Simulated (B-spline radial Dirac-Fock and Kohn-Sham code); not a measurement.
## Pu: scattering cross sections and density moments

System: the free plutonium atom, [Rn] 5f6 7s2.

Model: Dirac-Fock densities. Program: a B-spline atomic structure program.

```
Sum of ⟨r⟩                          : 58.63 bohr
Sum of ⟨r²⟩                         : 103.2 bohr²
Sum of ⟨1/r⟩                        : 818.03 per bohr
Langevin diamagnetic susceptibility : -81.8 × 10⁻⁶ cm³/mol
Lamb shielding (α²/3)Σ⟨1/r⟩         : 14520 ppm
```

Coherent scattering is the Thomson cross section weighted by f₀², without anomalous dispersion; incoherent scattering is Klein-Nishina weighted by S. The Lamb formula is the non-relativistic shielding expression. Electron correlation is left out.

```csv
hν (keV),coherent (b),incoherent (b),incoherent per electron (b)
1,5618,1.692,0.0180
2,5118,4.112,0.0437
5,3677,10.24,0.109
8.0478,2709,15.01,0.160
10,2278,17.56,0.187
17.4793,1313,24.86,0.264
20,1121,26.58,0.283
30,661.1,31.45,0.335
50,321.0,36.38,0.387
100,105.5,38.35,0.408
200,31.70,34.98,0.372
500,5.910,26.38,0.281
1000,1.567,19.61,0.209
```

Incoherent scattering overtakes coherent scattering between 100 and 200 keV.

Values without a named source are computed, but for edge energies of neutral atoms, which are taken from tables.
